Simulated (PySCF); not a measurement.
C3H9Ga, singlet, at a GFN2-xTB geometry (such geometries of metal compounds can be far from the true shape). Base run: PySCF with HF/6-31G.

The PySCF input:
```python
from pyscf import gto, scf

mol = gto.Mole()
mol.atom = '''
    Ga    0.00000529    0.00007777    0.00001707
    C    -1.41606143   -1.46777541   -0.15992464
    H    -1.48153476   -1.83989675   -1.18661644
    H    -2.40675752   -1.08845087    0.10745406
    H    -1.19263554   -2.31657722    0.49209008
    C    -0.18761026    1.72486456   -1.08412653
    H     0.68547600    1.88408692   -1.72381582
    H    -0.26582509    2.59518349   -0.42578806
    H    -1.07487761    1.70536745   -1.72277656
    C     1.60364150   -0.25727270    1.24402790
    H     2.25803039    0.61864670    1.24542668
    H     2.20028467   -1.12270684    0.94083315
    H     1.27785633   -0.43696259    2.27280363
'''
mol.basis = '6-31g'
mol.verbose = 4
mol.build()

mf = scf.RHF(mol)
mf.kernel()
```

Variants of this job, named by their change:

```
change                                                            ΔE vs base (eV)  <S^2>  SCF cycles  dipole (D)
----------------------------------------------------------------  ---------------  -----  ----------  ----------
base                                                                         0.00  0.000           9        0.00
charge = 0; multiplicity = 5; reference = restricted open-shell             10.14  6.000           9        0.00
charge = -1; multiplicity = 2                                                1.69  0.763          12           -
reference = unrestricted                                                     0.00  0.000          10        0.00
charge = 2; multiplicity = 1                                                  ___  0.000          18           -
charge = -1; multiplicity = 2; reference = restricted open-shell             1.75  0.750           9           -
charge = 0; multiplicity = 3; reference = restricted open-shell              5.26  2.000          14        3.94
charge = 0; multiplicity = 5                                                 9.90  6.029          12        0.00
charge = 1; multiplicity = 2; reference = restricted open-shell              8.89  0.750          14           -
charge = 1; multiplicity = 2                                                  ___    ___          35           -
charge = 1; multiplicity = 4                                                13.12  3.789          11           -
charge = 0; multiplicity = 3                                                  ___    ___          23         ___
```

### Question
Fill in the missing entries.

### Answer

- charge = 2; multiplicity = 1, ΔE vs base (eV): 25.54
- charge = 1; multiplicity = 2, ΔE vs base (eV): 8.78
- charge = 1; multiplicity = 2, <S^2>: 0.775
- charge = 0; multiplicity = 3, ΔE vs base (eV): 5.19
- charge = 0; multiplicity = 3, <S^2>: 2.009
- charge = 0; multiplicity = 3, dipole (D): 3.87

Open shells are given as the SCF converged; they aren't shown to be the lowest states, and a large step between rows can be another state.

All states are at the same geometry, so the differences are vertical. Another spin state of an ion may lie lower. Anions depend strongly on diffuse functions, and one that lies above the neutral species isn't bound at this level. A row whose <S^2> is well above S(S+1) is a mixture of spin states.
